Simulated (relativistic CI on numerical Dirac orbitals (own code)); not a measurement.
**Radial parameters of Rn⁷⁺**

Method of calculation: Dirac-Coulomb-Breit CI, KLI orbitals optimised for each configuration, model QED (radiative potential, 1s self-energy scaled to tabulated hydrogen-like ionisation energies), unscaled Slater integrals (own radial code, finite nucleus).

Slater integrals F^k, G^k are unscaled and averaged over j, outside the closed core [Xe] 4f14; ζ comes from projecting the Hamiltonian with its Breit term on Σ l·s of the shell.

- 5d10.6p: ζ(6p) = 34005 cm⁻¹; <r>(6p) = 1.914, <r^2>(6p) = 4.071 (bohr units).
- 5d10.6d: ζ(6d) = 2908.7 cm⁻¹; <r>(6d) = 2.416, <r^2>(6d) = 6.488 (bohr units).
- 5d9.6s2: ζ(5d) = 14465 cm⁻¹; <r>(5d) = 1.04, <r^2>(5d) = 1.227 (bohr units).

In this model ζ of a weakly bound d, f or g electron outside closed shells comes out too small, for d by up to a factor of two or three and at times with the wrong sign; that of an outer p electron is too small as well.

Averages of the first 10 configurations, taken without configuration mixing, which lowers the lowest level and can move excited configurations by several eV; other configurations of the list can lie among them:

| Configuration | Parity | States | Average energy above the lowest level (eV) |
| --- | --- | --- | --- |
| 5d10.6s | even | 2 | 0.0 |
| 5d10.6p | odd | 6 | 19.1 |
| 5d10.6d | even | 10 | 41.6 |
| 5d9.6s2 | even | 10 | 36.1 |
| 5d10.6f | odd | 14 | 62.7 |
| 5d10.5f | odd | 14 | 37.1 |
| 5d9.6s.5f | odd | 280 | 72.7 |
| 5d10.6g | even | 18 | 77.6 |
| 5d10.7s | even | 2 | 47.3 |
| 5d9.6s.6p | odd | 120 | 54.2 |

Run time: the run behind this took 0.86 s of wall time on one thread of Intel Xeon 6975P-C (Granite Rapids). The host was shared with other jobs.
